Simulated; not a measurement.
The cobalt ion Co1.5+, 25.5 electrons, occupied as [Ar] 3d(up 4.5, down 3) (fractional occupations, a model configuration). All-electron calculation, scalar-relativistic Kohn-Sham, r2SCAN, spin-polarised, spherical densities, finite nucleus; meta-GGA in the generalised Kohn-Sham scheme; Fermi nuclear charge, rms radius 3.7875 fm. Program: a radial shooting solver on a logarithmic mesh with Libxc functionals.

Normalised radial functions P(r) = r R(r), r in bohr:

```
   r/bohr * 3d up, o 3d down (the largest magnitude, 0.944, reaches the edge; | marks zero, & curves that meet)
  0.00561 &
  0.00719 &
  0.00914 &
  0.01171 &
  0.01501 &
  0.01908 &
  0.02445 &
  0.03133 &
  0.03983 &
  0.05104 |&
  0.06541 | &
  0.08315 |  &
   0.1066 |    &
   0.1365 |        &
   0.1736 |             &
   0.2224 |                     &
    0.285 |                              &
   0.3624 |                                       o*
   0.4643 |                                                &
    0.595 |                                                     o*
   0.7564 |                                                     o*
   0.9694 |                                                 &
    1.242 |                                        &
    1.579 |                              *o
    2.024 |                    *o
    2.593 |            *o
    3.297 |     *o
    4.224 |  &
```

3d up: eigenvalue -19.984 eV, 0 radial nodes, <r> = 1.05 bohr, 90 % of the charge inside 1.84 bohr. 3d down: eigenvalue -18.103 eV, 0 radial nodes, <r> = 1.09 bohr, 90 % of the charge inside 1.92 bohr.

Run time: the run behind this needed 0.21 s (wall time) on one thread (processor not recorded).
